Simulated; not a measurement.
Xe IV, configuration [Kr] 4d10 5s2 5p3. All-electron calculation, scalar-relativistic Kohn-Sham, r2SCAN, spin-polarised, spherical densities, finite nucleus; open shells are filled with parallel spins first (spin-orbit coupling, left out, can overturn this in heavy ions); meta-GGA in the generalised Kohn-Sham scheme; Fermi nuclear charge, rms radius 4.7859 fm. Program: a radial shooting solver on a logarithmic mesh with Libxc functionals.

Unscreened Slater integrals over Kohn-Sham orbitals (eV). They are taken over the spin-up orbitals. Empty in this configuration: 5d.

\begin{tabular}{lr}
integral & value \\ \hline
F0(5p,5p) & 12.245 \\
F2(5p,5p) & 6.7028 \\
F0(5p,5s) & 12.969 \\
G1(5p,5s) & 8.7859 \\
F0(5p,4d) & 15.155 \\
F2(5p,4d) & 4.4174 \\
G1(5p,4d) & 1.3724 \\
G3(5p,4d) & 1.2966 \\
F0(5p,4p) & 15.393 \\
F2(5p,4p) & 3.8752 \\
G0(5p,4p) & 0.76746 \\
G2(5p,4p) & 0.99161 \\
F0(5p,5d) & 10.423 \\
F2(5p,5d) & 5.2616 \\
G1(5p,5d) & 6.1384 \\
G3(5p,5d) & 3.8669 \\
F0(5s,5s) & 13.897 \\
F0(5s,4d) & 16.894 \\
G2(5s,4d) & 2.0514 \\
F0(5s,4p) & 17.210 \\
G1(5s,4p) & 1.2475 \\
F0(5s,5d) & 10.802 \\
G2(5s,5d) & 3.9693 \\
F0(4d,4d) & 28.059 \\
F2(4d,4d) & 14.246 \\
F4(4d,4d) & 9.4772 \\
F0(4d,4p) & 29.826 \\
F2(4d,4p) & 15.230 \\
G1(4d,4p) & 19.383 \\
G3(4d,4p) & 12.047 \\
F0(4d,5d) & 11.973 \\
F2(4d,5d) & 2.6244 \\
F4(4d,5d) & 1.1567 \\
G0(4d,5d) & 0.65879 \\
G2(4d,5d) & 0.78663 \\
G4(4d,5d) & 0.64186 \\
F0(4p,4p) & 31.981 \\
F2(4p,4p) & 16.827 \\
F0(4p,5d) & 12.124 \\
F2(4p,5d) & 2.3161 \\
G1(4p,5d) & 0.88143 \\
G3(4p,5d) & 0.69002 \\
F0(5d,5d) & 9.3217 \\
F2(5d,5d) & 5.0090 \\
F4(5d,5d) & 3.3876 \\
\end{tabular}

Derived for the open shells (J is the average intra-shell exchange parameter used in DFT+U). 5p: J = F2/5 = 1.341 eV.

Time and hardware: the run behind this needed 0.21 s of wall time on one thread (processor not recorded).
